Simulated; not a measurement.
Fractional charge and spin in the 6s shell of astatine: the spin-up occupation runs from 0 to 1 and the spin-down occupation from 0 to 1; the fullest corner is At, [Xe] 4f14 5d10 6p(up 2.5, down 2.5) 6s(up 1, down 1). All-electron calculation, scalar-relativistic Kohn-Sham, PBE, spin-polarised, spherical densities, finite nucleus; Fermi nuclear charge, rms radius of each element as measured or else 0.836 A^(1/3) + 0.57 fm. Program: a radial shooting solver on a logarithmic mesh with Libxc functionals. Energy (eV) minus the two flat planes that join the four corners (they meet along the diagonal where the two added fractions sum to one electron); zero is where a piecewise linear energy would lie.

down \ up       0     0.5       1
0           0.000  -1.250   0.000
0.5        -1.250   0.195  -1.136
1           0.000  -1.136   0.000

Corners above the fullest one (they belong to At+ and the next ion): (up 1, down 0) 23.801 eV, (up 0, down 1) 23.801 eV, (up 0, down 0) 57.946 eV. With half an added electron in each spin the energy lies 0.195 eV from the planes, and with half an added electron in spin up alone -1.250 eV. The planes are only a guide here: the flat-plane condition holds for ground states with one frontier orbital, while this shell lies below other occupied shells, so the corners above the fullest one are inner-hole states and not the ground states of those ions.

Timing: 6 timed runs behind this took 0.37 to 0.39 s of wall time each (median 0.38 s), on one thread (processor not recorded).
